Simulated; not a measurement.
Reactions of `C#[C][AlH2]`.

Isolated molecules relaxed with PBE0-D4/def2-TZVP; ΔE leaves out vibrations. CBS: MP2 limit from def2 TZ/QZ plus the TZ coupled-cluster correction, frozen cores. This one scheme is used for every species. def2 core potentials past Kr. For Sb outer-core shells are correlated without core-valence functions, which leaves a few kJ/mol of doubt a bond. Each species was taken in one conformer, which may not be the lowest. Close contacts that the SMILES don't draw, and that count in the energies: Al···F 1.99 Å in `[F][Al]([F])[S][AlH2]`.

Order these by ΔE at CCSD(T)/CBS, lowest first. (Best estimate.)
A. `C#[C][AlH2]` + `[SiH3]S` → `[AlH2][S][SiH3]` + acetylene
B. `C#[C][AlH2]` + `[F][Al]([F])[SH]` → `[F][Al]([F])[S][AlH2]` + acetylene
C. `C#[C][AlH2]` + `CC(N)=O` → `C#CNC(C)=O` + `[AlH3]`
D. `C#[C][AlH2]` + `C[NH][AlH2]` → `C[N]([AlH2])[AlH2]` + acetylene
E. `C#[C][AlH2]` + tert-butanol → `CC(C)(C)[O][AlH2]` + acetylene
F. `C#[C][AlH2]` + `[OH][SbH2]` → `C#C[O][SbH2]` + `[AlH3]`

B (-20.4 kcal/mol), E (-17.6 kcal/mol), A (-15.4 kcal/mol), D (-5.2 kcal/mol), C (+32.8 kcal/mol), F (+34.7 kcal/mol).

Largest T1 diagnostic: 0.015, for `C#C[O][SbH2]`.

Wall-clock times of runs on species here: PBE0-D4/def2-TZVP vibrational analysis (12 runs), 6 s to 3.5 min each. They ran on 2 to 4 threads of various AMD EPYC, Arm Neoverse and Intel Xeon processors (where recorded). Some shared hosts; development build.
